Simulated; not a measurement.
C6H20CoN4³⁺, that is [Co(tn)2]2+ with one electron fewer. Charge 3, multiplicity 3. Geometry PBE-D4/def2-SVP, that of the charge +2 quartet; atoms count from 1.

```csv
atom,x (Å),y (Å),z (Å)
Co1,0.095,0.368,-0.005
N2,-1.810,-0.299,0.337
C3,-2.525,-0.647,-0.939
C4,-2.581,0.520,-1.925
C5,-1.261,0.925,-2.581
N6,-0.303,1.565,-1.616
H7,-1.852,-1.114,0.972
H8,-2.364,0.425,0.827
H9,-2.002,-1.517,-1.390
H10,-3.555,-0.984,-0.701
H11,-3.275,0.227,-2.740
H12,-3.066,1.404,-1.451
H13,-1.460,1.627,-3.418
H14,-0.753,0.041,-3.021
H15,-0.714,2.463,-1.303
H16,0.545,1.850,-2.135
N17,1.450,-1.134,-0.324
C18,1.911,-1.760,0.963
C19,2.521,-0.747,1.931
C20,1.558,0.254,2.569
N21,1.024,1.258,1.587
H22,1.097,-1.881,-0.947
H23,2.283,-0.771,-0.820
H24,1.036,-2.266,1.423
H25,2.654,-2.554,0.737
H26,2.989,-1.323,2.756
H27,3.371,-0.213,1.447
H28,2.069,0.789,3.396
H29,0.688,-0.270,3.020
H30,1.815,1.841,1.261
H31,0.418,1.925,2.094
```

Single mean-field runs in def2-TZVP are fitted with def2-universal-jkfit. The charge 3 triplet is spin-contaminated (final ⟨S²⟩ up to 2.52, 2.00 for a pure state). At PBE0-D4/def2-TZVP a quintet of charge 3 lies 0.19 eV below the triplet at the same geometry.

Question: Estimate the Mulliken populations of the heavy atoms from the PBE0/def2-TZVP orbitals of the program.

Answer: 
| atom | charge (e) | spin (α − β) | d electrons |
| --- | --- | --- | --- |
| Co1 | 0.49 | 2.52 | 7.36 |
| N2 | -0.39 | -0.04 | – |
| C3 | -0.19 | -0.03 | – |
| C4 | -0.33 | -0.02 | – |
| C5 | -0.19 | -0.03 | – |
| N6 | -0.37 | -0.07 | – |
| N17 | -0.39 | -0.04 | – |
| C18 | -0.19 | -0.03 | – |
| C19 | -0.33 | -0.02 | – |
| C20 | -0.19 | -0.03 | – |
| N21 | -0.37 | -0.07 | – |
Mulliken values depend strongly on the basis.

Question: Where does the spin sit?

Answer: Summed by element: Co 2.52, N -0.22, C -0.16, H -0.14, of 2 unpaired in all. Largest on single atoms: Co1 2.52, N6 -0.07, N21 -0.07.

Question: And the Mayer bond orders between heavy atoms (over 0.3)?

Answer: Co1–N2 0.64 (2.05 Å); Co1–N6 0.65 (2.05 Å); Co1–N17 0.64 (2.05 Å); Co1–N21 0.65 (2.05 Å); N2–C3 0.88 (1.50 Å); C3–C4 0.97 (1.53 Å); C4–C5 0.98 (1.53 Å); C5–N6 0.88 (1.50 Å); N17–C18 0.88 (1.50 Å); C18–C19 0.98 (1.53 Å); C19–C20 0.98 (1.53 Å); C20–N21 0.88 (1.50 Å).
